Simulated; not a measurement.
Q: Coulomb parameter of the 4f shell of the terbium ion Tb+ in the model configuration [Xe] 4f8.5 6s1.5, as a second difference U = [E(n + 0.5) + E(n - 0.5) - 2 E(n)] / (0.5)^2 with all orbitals relaxed. "Bare": the charge of the atom changes with n. "Screened": the 6s shell takes up the change at fixed total charge, which measures U(4f,4f) + U(6s,6s) - 2 U(4f,6s). Method: scalar-relativistic Kohn-Sham, LDA (Slater exchange, Perdew-Wang correlation), spin-unpolarised, spherical densities, point nucleus; computed with a radial shooting solver on a logarithmic mesh with Libxc functionals. Estimate both.

A: U(bare) = 15.532 eV, U(screened by 6s) = 6.765 eV, against the Slater integral F0(4f,4f) = 29.638 eV with frozen orbitals.

Cost: 5 timed runs behind this took 0.14 to 0.16 s of wall time each (median 0.15 s), on one thread (processor not recorded).
